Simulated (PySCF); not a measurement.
Species: Si8Cl8 cube `Cl[Si]12[Si]3(Cl)[Si]4(Cl)[Si]1(Cl)[Si]1(Cl)[Si]2(Cl)[Si]3(Cl)[Si]41Cl`, charge 0, multiplicity 1, gas phase. Level: PBE-D3(BJ)/def2-SVP (PySCF).  1 Ha = 27.2114 eV.

```tsv
charge state	geometry	total energy (Ha)
parent	parent	-5993.47799
ion	parent	-5993.55590
ion	ion	-5993.58571
parent	ion	-5993.45814
```

The ion has one electron more. Take an electronic coupling of 5 meV between two like neighbours (an assumed value) and 400 K.

Work out the inner reorganisation energy for electron transfer by the four-point rule, the barrier, and the Marcus rate of self-exchange.

Relaxation of the ion: E(ion at parent) − E(ion at ion) = 811 meV. Relaxation of the parent: E(parent at ion) − E(parent at parent) = 540 meV. λ = 1351 meV, barrier λ/4 = 338 meV. With kT = 34.5 meV and ħ = 6.582 × 10⁻¹⁶ eV·s, k = (2π/ħ) t² (4πλkT)^(−1/2) exp(−λ/4kT) = 1.7 × 10^7 s⁻¹. The outer (medium) part of λ and nuclear tunnelling are left out.
